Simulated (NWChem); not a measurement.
|  | SMILES | formula | geometry optimised at |
|---|---|---|---|
| A | N#C/N=[CH]\[GeH3] | C2H4GeN2 | PBE-D3(BJ)/def2-SVP |
| B | [NH]1[SiH2][NH][GeH2]1 | GeSiN2H6 | B3LYP/6-31G* (spherical d) |
| C | [OH][Ge][SH] | GeH2SO, singlet | PBE0/def2-SVP |
| D | [OH][Ge@H]([Cl])[SiH3] | GeSiH5OCl | PBE0/def2-SVP |

Problem. Rank by dipole moment, lowest first, as NWChem gives it at B3LYP/STO-3G. Flexible species stand in one conformer each, which need not be the lowest.

Solution. B (0.37 D), C (0.91 D), D (2.67 D), A (4.08 D)
